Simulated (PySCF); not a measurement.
Predicted microwave data (PBE0/pcSseg-1 in PySCF (dipole) on a GFN2-xTB geometry, gas phase) for one isomer of C4H11NOSi3:

```
Rotational constants : A = 1270, B = 902.3, C = 556.1 MHz
Dipole components    : |μa| = 0.56 D, |μb| = 0.15 D, |μc| = 0.14 D
Inertial defect      : -49.31 u·Å²
κ                    : -0.03
```

**Question.** Which structure is it? (One computed conformer of each.)
A. `[CH3:1][O:2][C@@H:3]1[SiH2:4][SiH2:5][C@@H:6]([C:7]#[N:8])[SiH2:9]1` with C1–O2–C3–Si4 -94°, O2–C3–Si4–Si5 -84°, C3–Si4–Si5–C6 -2°, Si4–Si5–C6–C7 -146°, Si5–C6–Si9–C3 39°
B. `[CH3:1][O:2][CH2:3][Si:4]1([C:5]#[N:6])[SiH2:7][CH2:8][SiH2:9]1` with C1–O2–C3–Si4 179°, O2–C3–Si4–C5 180°
C. `[CH3:1][O:2][C@@H:3]1[CH2:4][Si@H:5]([C:6]#[N:7])[SiH2:8][SiH2:9]1` with C1–O2–C3–C4 -81°, O2–C3–C4–Si5 -47°, C3–C4–Si5–C6 85°, C4–Si5–Si8–Si9 3°, Si5–Si8–Si9–C3 21°
D. `[SiH3]c1ccoc1N([SiH3])[SiH3]`
E. `[CH3:1]/[N:2]=[CH:3]\[C@@H:4]1[SiH2:5][SiH2:6][SiH2:7][C:8]1=[O:9]` with N2–C3–C4–Si5 -97°, C3–C4–Si5–Si6 -79°, C4–Si5–Si6–Si7 -16°, Si5–Si6–Si7–C8 -6°, Si6–Si7–C8–O9 -134°

**Answer.** D. It is [SiH3]c1ccoc1N([SiH3])[SiH3], an asymmetric top, point group C1. The candidates at the same level (rigid rotor, commonest isotopes):

```
                                 SMILES  A (MHz)  B (MHz)  C (MHz)  μa (D)  μb (D)  μc (D)  Δ (u·Å²)  point group           rotor
           [SiH3]c1ccoc1N([SiH3])[SiH3]     1270    902.3    556.1    0.56    0.15    0.14    -49.31           C1  asymmetric top
     CO[C@@H]1C[Si@H](C#N)[SiH2][SiH2]1     1321    897.8    691.1    3.26    0.71    1.99   -214.07           C1  asymmetric top
            COC[Si]1(C#N)[SiH2]C[SiH2]1    934.5    810.8    596.5    3.00    3.03    0.01   -316.79            –  asymmetric top
    C/N=C\[C@@H]1[SiH2][SiH2][SiH2]C1=O     1339    746.7    618.8    0.83    2.23    0.27   -237.42           C1  asymmetric top
CO[C@@H]1[SiH2][SiH2][C@@H](C#N)[SiH2]1     1576    703.6    562.6    5.74    0.70    0.18   -140.65           C1  asymmetric top
```

`CO[C@@H]1[SiH2][SiH2][C@@H](C#N)[SiH2]1` has A 24 % too high; `CO[C@@H]1C[Si@H](C#N)[SiH2][SiH2]1` has C 24 % too high; `COC[Si]1(C#N)[SiH2]C[SiH2]1` has A 26 % too low; `C/N=C\[C@@H]1[SiH2][SiH2][SiH2]C1=O` has B 17 % too low. No structure here is proved a minimum.

Timing: 5 timed runs behind this (PBE0/pcSseg-1 NMR shielding; inputs of 20 atoms) needed 61 s to 2 min of wall time each (median 68 s), on one thread of various Arm Neoverse processors. The hosts were shared, so the times are rough.
